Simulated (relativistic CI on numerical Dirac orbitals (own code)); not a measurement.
Computed by Dirac-Coulomb-Breit CI, KLI orbitals optimised for each configuration, model QED (radiative potential, 1s self-energy scaled to tabulated hydrogen-like ionisation energies), unscaled Slater integrals (own radial code, finite nucleus).

The strongest absorption lines from the ground level of an ion, among the configurations computed and to levels below about 1330 eV (vacuum wavelength in nm, gf): 1.6873 (2.5), 1.6944 (3.6), 1.7015 (4.1), 1.7310 (0.15), 1.9009 (0.74), 1.9598 (1), 3.4319 (2.5), 3.5902 (0.7).

**Question.** Which ion is it?
A. Es LXVIII
B. Es LXVI
C. Mt LXXVI
D. Ac LVI

**Answer.** B. Es LXVI has 34 electrons and the ground level 4s2 4p4 3P_2; the strongest line goes to 4s2 4p3 4d 3D°_3. The pattern of lines fixes the number of electrons, and along that sequence the line energies rise steadily with the charge (about as its square where n changes within one kind of shell, about linearly where n is kept but much faster in heavy ions where fine structure, which grows about as Z⁴, sets the gap, and irregularly where shells cross), which fixes Z. Configurations outside the model, such as inner-shell arrays, can give stronger lines. At this charge energies of transitions that change n are usually good to better than 1 %, and those within a shell (Δn = 0) to a few per cent.

LS names give the leading component of a level, which can be under half, so a name can repeat, a term be missing and a line seem to break the LS rules.

Run time: the run behind this took 2.5 s of wall time on one thread of Arm Neoverse V2. The host was shared with other jobs.
